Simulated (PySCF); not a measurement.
Intended: CH3NO, charge -1, doublet, at a GFN2-xTB geometry (a state made from the parent by changing its charge; the spin is typed, not shown lowest), DF-MP2/cc-pVDZ (PySCF).

Here is a job for PySCF.
```python
from pyscf import gto, scf, mp

mol = gto.M(
    atom='''
N    -1.07785537    0.31335056    0.41414288
C     0.38970142    0.28650569    0.19813240
O     0.92419251   -0.65664901   -0.52447240
H    -1.35693251   -0.66603695    0.48526547
H    -1.56810071    0.66562888   -0.42659486
H     0.73827219    1.34111212    0.04931396
''',
    basis='cc-pvdz',
    charge=-1,
    spin=1,
    verbose=3,
)

mf = scf.UHF(mol)
mf = mf.density_fit(auxbasis='def2-universal-jkfit')
mf.kernel()

pt = mp.MP2(mf)
pt.kernel()
print('E(MP2) = %.10f' % pt.e_tot)
```

The log (banner, timings and long lists left out):

```
converged SCF energy = -168.84014420529  <S^2> = 0.76473864  2S+1 = 2.0146847
E(DFUMP2) = -169.333704007742  E_corr = -0.493559802451427
E(SCS-DFUMP2) = -169.319256087823  E_corr = -0.479111882532861
E(MP2) = -169.3337040077
```

Question: Diagnose this run.

Answer: frozen was left out, so core electrons are correlated in a valence basis. The run ends without an error, but with the wrong result: -169.33370 Eh against -169.32683 Eh for the correct input (-4.32 kcal/mol). Signs: MP2 correlation energy -0.4936 Eh in place of -0.4867 Eh. Mend: frozen=3.
```diff
-pt = mp.MP2(mf)
+pt = mp.MP2(mf, frozen=3)
 pt.kernel()
```
